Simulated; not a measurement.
Forces on Dy(CH2SiH3)3 (C3H15DySi3) at its PBE-D4/def2-SVP geometry. Total charge 0; sextet.

In the def2 sets Dy takes a core potential; there is no spin–orbit coupling. With an open 4f shell the SCF may have ended on a state above the lowest.

PBE-D4/def2-TZVP, largest force 0.34 eV/Å:

```xyz
22
positions Å, forces eV/Å
Dy   -0.323   -0.224   -0.045    0.064    0.326    0.053
C     1.862   -0.622   -0.881    0.122    0.050   -0.044
Si    1.266   -1.963   -1.999   -0.029    0.064    0.062
H     2.211    0.281   -1.427   -0.112   -0.251    0.148
H     2.639   -0.944   -0.157   -0.277    0.083   -0.179
H    -0.293   -1.939   -1.779    0.115   -0.008   -0.001
H     1.370   -1.792   -3.491   -0.011   -0.016    0.152
H     1.620   -3.371   -1.605   -0.034    0.140   -0.035
C    -0.899    1.941   -0.683   -0.041   -0.058    0.003
Si    0.582    3.074   -0.526   -0.035   -0.047    0.020
H    -1.355    2.027   -1.696    0.130   -0.062    0.276
H    -1.674    2.234    0.067    0.237   -0.142   -0.156
H     1.404    2.669    0.685   -0.103    0.030   -0.134
H     1.489    2.940   -1.727   -0.109    0.004    0.131
H     0.277    4.546   -0.349    0.038   -0.169   -0.022
C    -0.580   -0.470    2.308   -0.007    0.046    0.132
Si   -1.940   -1.701    2.106    0.071    0.042   -0.060
H     0.322   -0.889    2.804   -0.242    0.104   -0.203
H    -0.897    0.451    2.840    0.091   -0.259   -0.174
H    -3.331   -1.284    2.500    0.140   -0.039   -0.041
H    -2.068   -1.836    0.541    0.019    0.014    0.109
H    -1.683   -3.127    2.514   -0.027    0.146   -0.038
```

r2SCAN-D4/def2-TZVP, largest force 0.54 eV/Å:

```
Dy 0.100 0.124 0.012
C 0.212 -0.028 -0.105
Si 0.022 0.072 0.072
H -0.145 -0.434 0.247
H -0.377 0.144 -0.362
H 0.229 0.021 0.012
H -0.029 -0.040 0.333
H -0.082 0.307 -0.088
C -0.127 0.150 -0.039
Si -0.054 -0.012 0.014
H 0.194 -0.016 0.466
H 0.332 -0.109 -0.327
H -0.193 0.071 -0.271
H -0.215 0.025 0.270
H 0.081 -0.345 -0.041
C -0.045 -0.001 0.287
Si 0.071 0.051 -0.042
H -0.429 0.193 -0.244
H 0.150 -0.450 -0.238
H 0.310 -0.090 -0.089
H 0.052 0.050 0.220
H -0.058 0.319 -0.088
```

Wall time of the runs with 22 atoms in the input: PBE-D4/def2-TZVP single point, 3.4 min; r2SCAN-D4/def2-TZVP single point, 5.8 min. They ran on 4 threads of Arm Neoverse V2. Launch command: `dft run in.yaml --threads 4 --pin off --events-out ev --progress --plain --max-ram 6963MiB`. The times give a sense of scale, and aren't a controlled comparison. The hosts were shared, so the times are rough. The program was a development build.
